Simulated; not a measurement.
Species: V V. Configuration: [Ar] 3d1 (the NIST ground configuration). Method: Dirac Kohn-Sham, PBE, spin-unpolarised, spherical densities, point nucleus; open shells fill j = l - 1/2 first; computed with a radial shooting solver on a logarithmic mesh with Libxc functionals.

Normalised radial functions P(r) = r R(r) (large component), r in bohr:

```
   r/bohr * 3d3/2 (the largest magnitude, 0.94, reaches the edge; | marks zero)
 0.006127 *
 0.008995 *
  0.01321 *
  0.01954 *
  0.02869 *
  0.04212 *
  0.06185 |*
  0.09153 | *
   0.1344 |     *
   0.1973 |           *
    0.292 |                       *
   0.4286 |                                      *
   0.6293 |                                                   *
   0.9239 |                                                      *
    1.367 |                                         *
    2.007 |                     *
    2.947 |     *
    4.362 |*
    6.404 *
```

3d3/2: eigenvalue -55.232 eV, 0 radial nodes, <r> = 1.08 bohr, 90 % of the charge inside 1.76 bohr.

Run time: the run behind this needed 0.1 s (wall time) on one thread (processor not recorded).
